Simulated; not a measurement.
Reactions of C$_{2}$H$_{6}$AlClS, SMILES `C[S][Al]([CH3])[Cl]`.

Program: an electronic-structure code. Geometries: PBE0-D4/def2-TZVP. ΔE: electronic, gas phase. CCSD(T)/CBS adds triple-zeta CCSD(T) − MP2 to the extrapolated MP2 energy (def2 sets, frozen cores). This one scheme is used for every species, atoms too. DFT in def2-TZVPP. B3LYP here is the variant with VWN-RPA as its local correlation; programs differ in this. No spin–orbit coupling; open shells (•) take unrestricted orbitals. Spin–orbit coupling would lower the free atoms: a little for Cl. def2 core potentials past Kr. For Br, Ga, I, Se outer-core shells are correlated without core-valence functions, so the limit isn't a true one: a few kJ/mol of doubt a bond, and 10 to 20 or more in all where bonds break to atoms. Scalar relativity is left out up to krypton. One conformer a species, not always the lowest.

```
                                                                                   reaction  CCSD(T)/CBS(def2) (kJ/mol)
`C[S][Al]([CH3])[Cl]` + `[OH][Ga]([OH])[Br]` → `C[O][Ga]([OH])[Br]` + `[CH3][Al]([SH])[Cl]`                          42
                `C[S][Al]([CH3])[Cl]` + `F[SiH](S)I` → `[CH3][Al]([Cl])[I]` + `CS[SiH](F)S`                         -25
                          `C[S][Al]([CH3])[Cl]` → `[CH2]` (triplet) + `[CH3][Al]([SH])[Cl]`                         417
                                      `C[S][Al]([CH3])[Cl]` + H₂ → `[CH3][AlH][Cl]` + CH₃SH                          98
                                         `C[S][Al]([CH3])[Cl]` + H₂ → `C[S][AlH][Cl]` + CH₄                         -16
       `C[S][Al]([CH3])[Cl]` + `C[Se][SiH](O)F` → `CO[SiH](F)[Se]C` + `[CH3][Al]([SH])[Cl]`                           ?
                                             `C[S][Al]([CH3])[Cl]` → `[CH3][Al][S]C`• + Cl•                           ?
                                    `C[S][Al]([CH3])[Cl]` + H–F → `C[S][Al]([F])[Cl]` + CH₄                        -174
                                `C[S][Al]([CH3])[Cl]` + HBr → `[CH3][Al]([Cl])[Br]` + CH₃SH                         -53
                       `C[S][Al]([CH3])[Cl]` + `C[SiH3]` → `C[SiH2][Al]([CH3])[Cl]` + CH₃SH                           ?
```

Question: Fill in the missing values. (Best estimate.)

Answer: The calculation gave: `C[S][Al]([CH3])[Cl]` + `C[Se][SiH](O)F` → `CO[SiH](F)[Se]C` + `[CH3][Al]([SH])[Cl]`: +41.5 kJ/mol; `C[S][Al]([CH3])[Cl]` → `[CH3][Al][S]C`• + Cl•: +514.6 kJ/mol; `C[S][Al]([CH3])[Cl]` + `C[SiH3]` → `C[SiH2][Al]([CH3])[Cl]` + CH₃SH: +114.9 kJ/mol.

Largest T1 diagnostic: 0.013, for `[CH3][Al][S]C`•.

Wall times of runs on species here (2 to 13 atoms): PBE0-D4/def2-TZVPP single point (22 runs), 0.05 to 15 s each on 2 to 4 threads, plus one NVIDIA H100 GPU for one of the runs; PBE0-D4/def2-TZVP relaxation (22 runs), 0.15 s to 4.9 min each on 2 to 4 threads, plus one NVIDIA H100 GPU for 2 of the runs; CCSD(T)/def2-TZVPP single point (22 runs), 0.1 s to 15 min each on 2 to 4 threads, plus one NVIDIA H100 GPU for 2 of the runs; PBE0-D4/def2-TZVP vibrational analysis (19 runs), 0.15 s to 9.2 min each on 2 to 4 threads, plus one NVIDIA H100 GPU for one of the runs. They ran on various AMD EPYC, Arm Neoverse and Intel Xeon processors (where recorded). Some hosts and some GPUs were shared, so the times are rough. The program was a development build.
